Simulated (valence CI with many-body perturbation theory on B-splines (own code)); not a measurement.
E1 line list for Sg3+

Computed by configuration interaction combined with many-body perturbation theory (CI+MBPT): three valence electrons over a frozen Dirac-Fock core [Rn] 5f14, radial functions for each j: 7 s, 7 p, 8 d, 6 f, 4 g, 1 h, with the one-electron correlation potential Σ1, the two-electron term Σ2, the three-electron term Σ3, Breit, model QED; selected CI, second order for the rest (own B-spline code, finite nucleus).

No measured levels were compared; by estimate terms of the open shell hold to 2 to 4 % of their energy, and close levels can change places; different configurations can be misplaced against each other by 1,000 to 8,000 cm⁻¹. The list stops below the first excitations out of the core.

Lines 1 to 50 of 600 in falling wavelength, among levels below 21.107 eV, chosen from the strongest by gf and those to the six lowest levels. Wavelengths and rates use the calculated energies, so an error of 2000 cm⁻¹ moves a line at 1451 nm by 29 % and its rate by three times that or more. Electric multipoles are in the length gauge, E1 and E2 with the static RPA response of the core. Weak lines are less certain than strong ones. Lines between different terms over intervals too small for the method are left out, as are lines whose strength nearly cancels. Where a level lies close to another of its J and parity, the split of strength between their lines is uncertain. The highest levels of a list are the least certain.

Levels are named by their leading jj configuration (3d3/2^4 stands for four electrons in 3d with j = 3/2), which in mixed levels can hold well under half, so a name can repeat and another be missing. Letters in brackets count levels of one name in rising energy.

| λ vac (nm) | Upper | Lower | A (s⁻¹) | S (a.u.) |
| --- | --- | --- | --- | --- |
| 1451 | (6d3/2^2 8p1/2) J=3/2 | (6d3/2^2 7d3/2) J=3/2 [a] | 4.52e+06 | 2.73e+01 |
| 1405 | (6d3/2^2 8p1/2) J=5/2 | (6d3/2^2 7d3/2) J=3/2 [a] | 1.37e+06 | 1.13e+01 |
| 861.7 | (6d3/2^2 6f5/2) J=7/2 | (6d3/2^2 7d3/2) J=7/2 | 3.38e+06 | 8.54e+00 |
| 846.5 | (6d3/2^2 6f5/2) J=9/2 | (6d3/2^2 7d3/2) J=7/2 | 1.79e+07 | 5.37e+01 |
| 843.4 | (6d3/2^2 6f5/2) J=7/2 | (6d3/2^2 7d3/2) J=5/2 | 1.36e+07 | 3.23e+01 |
| 737.1 | (6d3/2^2 8p1/2) J=5/2 | (6d3/2^2 7d3/2) J=7/2 | 3.49e+07 | 4.14e+01 |
| 735.9 | (6d3/2^2 8p1/2) J=3/2 | (6d3/2^2 7d3/2) J=5/2 | 7.44e+06 | 5.85e+00 |
| 723.7 | (6d3/2^2 8p1/2) J=5/2 | (6d3/2^2 7d3/2) J=5/2 | 5.74e+06 | 6.44e+00 |
| 693.4 | (6d3/2^2 6f5/2) J=1/2 | (6d3/2^2 7d3/2) J=1/2 | 2.22e+07 | 7.31e+00 |
| 541.5 | (6d3/2^2 8p1/2) J=3/2 | (6d3/2^2 8s) J=5/2 | 4.78e+07 | 1.50e+01 |
| 534.9 | (6d3/2^2 8p1/2) J=5/2 | (6d3/2^2 8s) J=5/2 | 4.47e+07 | 2.02e+01 |
| 524.8 | (6d3/2^2 8p1/2) J=3/2 | (6d3/2^2 8s) J=3/2 | 1.32e+07 | 3.76e+00 |
| 518.6 | (6d3/2^2 8p1/2) J=5/2 | (6d3/2^2 8s) J=3/2 | 5.14e+07 | 2.12e+01 |
| 206.6 | (6d3/2^2 7p1/2) J=5/2 | (6d3/2^2 6d5/2) J=5/2 | 6.16e+06 | 1.61e-01 |
| 206.2 | (6d5/2^2 7p1/2) J=9/2 | (6d5/2^2 7s) J=7/2 | 5.96e+07 | 2.58e+00 |
| 201.6 | (6d3/2 6d5/2 8s) J=5/2 [a] | (6d3/2 6d5/2 7p3/2) J=5/2 [b] | 4.56e+07 | 1.11e+00 |
| 200.4 | (6d3/2 6d5/2 7p1/2) J=7/2 [a] | (6d3/2 6d5/2 7s) J=5/2 [b] | 4.23e+07 | 1.34e+00 |
| 199.9 | (6d3/2 6d5/2 8s) J=5/2 [b] | (6d3/2 6d5/2 7p3/2) J=7/2 [d] | 5.13e+07 | 1.21e+00 |
| 194.8 | (6d3/2^2 7p1/2) J=5/2 | (6d3/2^2 7s) J=5/2 | 9.02e+07 | 1.97e+00 |
| 193.4 | (6d3/2^2 7p1/2) J=3/2 | (6d3/2^2 6d5/2) J=3/2 | 1.27e+07 | 1.81e-01 |
| 193.0 | (6d3/2 6d5/2 8s) J=3/2 | (6d3/2 6d5/2 7p3/2) J=3/2 [c] | 1.39e+08 | 1.97e+00 |
| 191.3 | (6d5/2^2 7p1/2) J=9/2 | (6d5/2^3) J=9/2 | 5.94e+07 | 2.05e+00 |
| 190.6 | (6d3/2 6d5/2 8s) J=5/2 [b] | (6d3/2 6d5/2 7p3/2) J=5/2 [b] | 4.64e+07 | 9.52e-01 |
| 190.2 | (6d3/2^2 8s) J=5/2 | (6d3/2^2 7p3/2) J=7/2 [b] | 1.89e+08 | 3.86e+00 |
| 188.4 | (6d3/2 6d5/2 8s) J=5/2 [a] | (6d3/2 7s 7p3/2) J=3/2 [b] | 5.23e+07 | 1.04e+00 |
| 187.6 | (6d3/2 6d5/2 7p1/2) J=9/2 | (6d3/2 6d5/2 7s) J=7/2 [b] | 1.28e+08 | 4.18e+00 |
| 187.2 | (6d3/2^2 7p1/2) J=5/2 | (6d3/2^2 7s) J=3/2 | 1.64e+08 | 3.19e+00 |
| 186.6 | (6d3/2 6d5/2 8s) J=7/2 [b] | (6d3/2 6d5/2 7p3/2) J=9/2 [b] | 1.99e+08 | 5.10e+00 |
| 186.5 | (6d3/2 6d5/2 8s) J=7/2 [b] | (6d3/2 6d5/2 7p3/2) J=7/2 [d] | 1.60e+08 | 4.10e+00 |
| 186.1 | (6d3/2 6d5/2 8s) J=7/2 [a] | (6d3/2 6d5/2 7p3/2) J=7/2 [b] | 1.44e+08 | 3.67e+00 |
| 186.1 | (6d3/2^2 8s) J=3/2 | (6d3/2^2 7p3/2) J=5/2 [b] | 2.21e+08 | 2.81e+00 |
| 186.0 | (6d3/2^2 8s) J=3/2 | (6d3/2^2 7p3/2) J=1/2 | 2.60e+08 | 3.31e+00 |
| 185.7 | (6d3/2 6d5/2 8s) J=5/2 [a] | (6d3/2 6d5/2 7p3/2) J=7/2 [b] | 1.69e+08 | 3.20e+00 |
| 185.6 | (6d3/2 6d5/2 7d3/2) J=9/2 | (6d3/2 6d5/2 7p3/2) J=9/2 [b] | 1.27e+08 | 4.00e+00 |
| 185.5 | (6d3/2^2 7d3/2) J=3/2 [b] | (6d3/2 6d5/2 7p3/2) J=5/2 [c] | 1.32e+08 | 1.66e+00 |
| 185.1 | (6d3/2^2 7p1/2) J=3/2 | (6d3/2^2 6d5/2) J=5/2 | 2.20e+07 | 2.76e-01 |
| 184.4 | (6d3/2^2 8s) J=1/2 | (6d3/2 7s 7p3/2) J=3/2 [b] | 2.76e+08 | 1.71e+00 |
| 184.4 | (6d3/2^2 7d3/2) J=3/2 [c] | (6d3/2 6d5/2 7p3/2) J=5/2 [c] | 1.09e+08 | 1.35e+00 |
| 184.1 | (6d3/2^2 8s) J=5/2 | (6d3/2^2 7p3/2) J=5/2 [b] | 1.93e+08 | 3.57e+00 |
| 184.0 | (6d3/2 6d5/2 7p1/2) J=3/2 [a] | (6d3/2 6d5/2 7s) J=5/2 [b] | 8.14e+07 | 1.00e+00 |
| 183.9 | (6d3/2 6d5/2 7p1/2) J=7/2 [b] | (6d3/2 6d5/2 7s) J=7/2 [b] | 6.76e+07 | 1.66e+00 |
| 183.5 | (6d3/2^2 7p3/2) J=7/2 [a] | (6d3/2 6d5/2^2) J=7/2 [b] | 4.06e+07 | 9.91e-01 |
| 182.1 | (6d3/2^2 8s) J=5/2 | (6d3/2^2 7p3/2) J=7/2 [a] | 4.45e+08 | 7.95e+00 |
| 181.5 | (6d3/2 6d5/2 7p1/2) J=5/2 [a] | (6d3/2 7s^2) J=3/2 | 6.11e+07 | 1.08e+00 |
| 180.6 | (6d3/2^2 8s) J=3/2 | (6d3/2^2 7p3/2) J=5/2 [a] | 1.39e+08 | 1.62e+00 |
| 180.3 | (6d3/2 6d5/2 8s) J=5/2 [a] | (6d5/2^2 7p1/2) J=5/2 | 6.80e+07 | 1.18e+00 |
| 180.1 | (6d5/2 7s 7p1/2) J=7/2 | (6d3/2 6d5/2^2) J=5/2 [b] | 5.30e+07 | 1.22e+00 |
| 180.0 | (6d3/2 6d5/2 7p1/2) J=7/2 [a] | (6d3/2 6d5/2 7s) J=5/2 [a] | 1.00e+08 | 2.31e+00 |
| 179.9 | (6d3/2 6d5/2 8s) J=5/2 [a] | (6d3/2^2 7p3/2) J=3/2 [b] | 1.02e+08 | 1.76e+00 |
| 179.1 | (6d3/2^2 8s) J=3/2 | (6d3/2^2 7p3/2) J=3/2 [a] | 4.25e+08 | 4.82e+00 |

The run behind this needed 2.6 min on one thread of Arm Neoverse V1. The host was shared with other jobs, which can slow a run.
